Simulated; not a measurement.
Results of a calculation; reference values are marked as such.
Spin polarisation of the 7p2 shell in Fl. Start: [Rn] 5f14 6d10 7s2 7p(up 1, down 1); electrons of 7p are moved from spin down to spin up, other shells keep equal spins. Level of theory: scalar-relativistic Kohn-Sham, r2SCAN, spin-polarised, spherical densities, finite nucleus; meta-GGA in the generalised Kohn-Sham scheme; Fermi nuclear charge, rms radius of each element as measured or else 0.836 A^(1/3) + 0.57 fm (a radial shooting solver on a logarithmic mesh with Libxc functionals).

moment (Bohr magnetons),E - E(0) (eV),e(7p up) (eV),e(7p down) (eV),7s down minus up (eV)
0,0.000,-3.190,-3.190,0.000
0.5,-0.056,-3.401,-2.950,0.257
1,-0.228,-3.592,-2.662,0.511
1.5,-0.521,-3.747,-2.328,0.756

At moment 1.5 the spin-polarisation energy is -0.521 eV and the 7p exchange splitting 1.418 eV, that is 0.945 eV per Bohr magneton; E = -I m^2/4 would give I = 0.926 eV.

Cost: 5 timed runs behind this needed 0.32 to 0.33 s of wall time each (median 0.33 s), on one thread (processor not recorded).
